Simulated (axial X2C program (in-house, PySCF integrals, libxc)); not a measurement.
**Spin–orbit effects down a group: molecules with At, CCSD**

Computed with an in-house relativistic program for diatomic molecules, spin-free (one-electron X2C) or two-component (2c: spin–orbit coupling with atomic mean-field Coulomb and Gaunt terms, which also bring small scalar terms), in Dyall basis sets with cores contracted in-house; open shells are unrestricted.

Basis sets: At dyall-cv3z, H dyall-v3z, Li dyall-cv3z, Na dyall-cv3z, Rb dyall-cv3z. Frozen shells (counts by l): HAt At 5s4p3d1f, H none, 8 electrons correlated; LiAt At 5s4p3d1f, Li 1s, 8 electrons correlated; NaAt At 5s4p3d1f, Na 2s1p, 8 electrons correlated; RbAt At 5s4p2d1f, Rb 3s2p1d, 26 electrons correlated. Coupled cluster in natural virtuals with an MP2 remainder. Where the outer core of a metal is frozen, bonds come out longer and ionisation energies lower. Frozen cores can differ along the series, which adds to the trend.

```json
{"molecule": "HAt", "spin-free state": "M_S = 0, Λ = 0", "Re (Å)": "1.700", "ωe (cm⁻¹)": "2162.0", "De (eV)": "3.02", "2c state": "Ω = 0", "Re 2c (Å)": "1.730", "ωe 2c (cm⁻¹)": "1996.7", "De 2c (eV)": "2.33"}
{"molecule": "LiAt", "spin-free state": "M_S = 0, Λ = 0", "Re (Å)": "2.507", "ωe (cm⁻¹)": "457.0", "De (eV)": "3.28", "2c state": "Ω = 0", "Re 2c (Å)": "2.524", "ωe 2c (cm⁻¹)": "441.8", "De 2c (eV)": "2.52"}
{"molecule": "NaAt", "spin-free state": "?", "Re (Å)": "?", "ωe (cm⁻¹)": "?", "De (eV)": "?", "2c state": "?", "Re 2c (Å)": "?", "ωe 2c (cm⁻¹)": "?", "De 2c (eV)": "?"}
{"molecule": "RbAt", "spin-free state": "M_S = 0, Λ = 0", "Re (Å)": "3.287", "ωe (cm⁻¹)": "120.5", "De (eV)": "3.12", "2c state": "Ω = 0", "Re 2c (Å)": "3.304", "ωe 2c (cm⁻¹)": "117.1", "De 2c (eV)": "2.35"}
```

Question: Estimate the 2c Re and ωe of NaAt as the mean of its neighbours in the table.

Answer: Re ≈ 2.914 Å, ωe ≈ 279.4 cm⁻¹. The CCSD runs give the row below, so the estimate misses by 0.065 Å and 52.8 cm⁻¹.

```json
{"molecule": "NaAt", "spin-free state": "M_S = 0, Λ = 0", "Re (Å)": "2.832", "ωe (cm⁻¹)": "233.9", "De (eV)": "2.91", "2c state": "Ω = 0", "Re 2c (Å)": "2.849", "ωe 2c (cm⁻¹)": "226.6", "De 2c (eV)": "2.17"}
```

Each entry is the lowest single determinant of a limited PBE0 search at one distance. De goes to single-determinant-based atoms at the same level (for ions the charge split of lowest energy) and is withheld (n/a) where an atom does not fit its ground term or J level. Main or longest-lived isotopes.

Time and hardware: 8 timed runs behind this (inputs of 2 atoms) took 7 s to 3.8 min of wall time each (median 15 s), on 1 to 2 threads of various Arm Neoverse processors. The hosts were shared, so the times are rough.
